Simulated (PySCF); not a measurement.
Species: C₁₁H₁₂.
Atom-mapped SMILES: `[CH2:1]=[CH:2][C:3]#[C:4]/[CH:5]=[CH:6]\[C:7]#[C:8][CH:9]([CH3:10])[CH3:11]` (hydrogens: H12, H13 on C1; H14 on C2; H15 on C5; H16 on C6; H17 on C9; H18, H19, H20 on C10; H21, H22, H23 on C11)

The same species was optimised twice, with GFN2-xTB and with PBE0-D3(BJ)/def2-SVP (PySCF), and the same property calculations (PySCF, gas phase) were run on both structures.

```tsv
coordinate	GFN2-xTB	PBE0-D3(BJ)/def2-SVP	change
C2–C3 (Å)	1.404	1.417	+0.013
C7≡C8 (Å)	1.205	1.217	+0.012
C5=C6 (Å)	1.346	1.359	+0.013
C1=C2 (Å)	1.331	1.344	+0.013
C3≡C4 (Å)	1.210	1.221	+0.011
C4–C5 (Å)	1.400	1.410	+0.010
C6–C7 (Å)	1.403	1.414	+0.011
C8–C9 (Å)	1.451	1.461	+0.010
C9–C10 (Å)	1.531	1.531	0.000
C9–C11 (Å)	1.532	1.532	0.000
C8–C9–C11 (°)	109.8	111.1	+1.3
C5–C6–C7 (°)	123.1	124.3	+1.2
C8–C9–C10 (°)	109.6	110.7	+1.1
C4–C5–C6 (°)	123.3	124.2	+0.9
C1–C2–C3 (°)	123.4	124.2	+0.8
C10–C9–C11 (°)	111.0	111.7	+0.7
C2–C3–C4 (°)	179.3	179.9	+0.6
C3–C4–C5 (°)	179.8	179.3	-0.5
```

Rotational constants: A = 1236, B = 667.2, C = 453.2 MHz (GFN2-xTB) against A = 1220, B = 641.4, C = 438.0 MHz (PBE0-D3(BJ)/def2-SVP). Point groups within 0.08 Å: C1 and C1.

On the GFN2-xTB structure: HOMO (eV) -6.16 [PBE0/pcSseg-1]; LUMO (eV) -1.76 [PBE0/pcSseg-1]; dipole (D) 1.13 [PBE0/pcSseg-1]; GIAO shielding of C1 (ppm) 50.7 [PBE0/pcSseg-1]; GIAO shielding of C2 (ppm) 61.2 [PBE0/pcSseg-1]; GIAO shielding of C3 (ppm) 78.8 [PBE0/pcSseg-1]; GIAO shielding of C4 (ppm) 87.0 [PBE0/pcSseg-1]; GIAO shielding of C5 (ppm) 60.5 [PBE0/pcSseg-1]; GIAO shielding of C6 (ppm) 57.8 [PBE0/pcSseg-1]; GIAO shielding of C7 (ppm) 100.5 [PBE0/pcSseg-1]; GIAO shielding of C8 (ppm) 67.9 [PBE0/pcSseg-1].

What do these properties become on the PBE0-D3(BJ)/def2-SVP structure?

```json
{"property": "HOMO (eV)", "level": "PBE0/pcSseg-1", "on GFN2-xTB": "-6.16", "on PBE0-D3(BJ)/def2-SVP": "-6.16", "change": "0.00"}
{"property": "LUMO (eV)", "level": "PBE0/pcSseg-1", "on GFN2-xTB": "-1.76", "on PBE0-D3(BJ)/def2-SVP": "-1.84", "change": "-0.08"}
{"property": "dipole (D)", "level": "PBE0/pcSseg-1", "on GFN2-xTB": "1.13", "on PBE0-D3(BJ)/def2-SVP": "1.20", "change": "+0.07"}
{"property": "energy, GFN2-xTB geometry as zero (kcal/mol)", "level": "PBE0/pcSseg-1", "on GFN2-xTB": "0.0", "on PBE0-D3(BJ)/def2-SVP": "-0.7", "change": "-0.7"}
{"property": "GIAO shielding of C1 (ppm)", "level": "PBE0/pcSseg-1", "on GFN2-xTB": "50.7", "on PBE0-D3(BJ)/def2-SVP": "46.9", "change": "-3.8"}
{"property": "GIAO shielding of C2 (ppm)", "level": "PBE0/pcSseg-1", "on GFN2-xTB": "61.2", "on PBE0-D3(BJ)/def2-SVP": "58.1", "change": "-3.1"}
{"property": "GIAO shielding of C3 (ppm)", "level": "PBE0/pcSseg-1", "on GFN2-xTB": "78.8", "on PBE0-D3(BJ)/def2-SVP": "77.6", "change": "-1.2"}
{"property": "GIAO shielding of C4 (ppm)", "level": "PBE0/pcSseg-1", "on GFN2-xTB": "87.0", "on PBE0-D3(BJ)/def2-SVP": "86.0", "change": "-1.0"}
{"property": "GIAO shielding of C5 (ppm)", "level": "PBE0/pcSseg-1", "on GFN2-xTB": "60.5", "on PBE0-D3(BJ)/def2-SVP": "57.4", "change": "-3.1"}
{"property": "GIAO shielding of C6 (ppm)", "level": "PBE0/pcSseg-1", "on GFN2-xTB": "57.8", "on PBE0-D3(BJ)/def2-SVP": "54.6", "change": "-3.2"}
{"property": "GIAO shielding of C7 (ppm)", "level": "PBE0/pcSseg-1", "on GFN2-xTB": "100.5", "on PBE0-D3(BJ)/def2-SVP": "99.9", "change": "-0.6"}
{"property": "GIAO shielding of C8 (ppm)", "level": "PBE0/pcSseg-1", "on GFN2-xTB": "67.9", "on PBE0-D3(BJ)/def2-SVP": "66.3", "change": "-1.6"}
```

The heavy atoms differ by 0.073 Å rms after alignment. Among bonds between heavy atoms C1=C2, C2–C3, C5=C6 and C7≡C8 change most and about equally (+0.012 to +0.013 Å). Changes are differences of the printed values. Neither structure is proved a minimum here.

Wall time of the runs with 23 atoms in the input: PBE0/pcSseg-1 NMR shielding (2 runs), 61 to 62 s each on 1 to 2 threads; PBE0-D3(BJ)/def2-SVP geometry optimisation, 4 min on 2 threads. They ran on Intel Xeon Platinum 8259CL (where recorded). Each time covers all that its run computed. Some hosts were shared with other jobs.
